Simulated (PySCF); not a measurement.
Computed IR spectrum (relative IR intensity) of a molecule C₄H₈O₂. The structure is a stationary point at PBE-D3(BJ)/def2-SVP. The values are those of a single conformer, which is not the molecule's most stable one. These are PBE-D3(BJ)/def2-SVP (PySCF) values and carry that method's errors. Frequencies are harmonic and unscaled.

Lines under 2 % of the strongest are left out, and lines within 2 cm⁻¹ are merged.

```
ν (cm⁻¹)  relative intensity
--------  ------------------
93                       7.5
871                       14
875                       32
1069                     3.0
1127                      15
1149                     100
1200                     4.9
1239                      31
1353                    10.0
2887                      31
2912                      97
3003                      12
3005                      64
```

Problem. Pick the molecule that these values belong to.
A) OCC1COC1
B) C[C@H]1COCO1
C) COCCC=O
D) C1COCCO1

Solution. D, C1COCCO1: 1,4-dioxane, here in the twist-boat conformer (D₂, no centre of inversion). The real molecule mainly takes the centrosymmetric chair, whose IR spectrum differs.
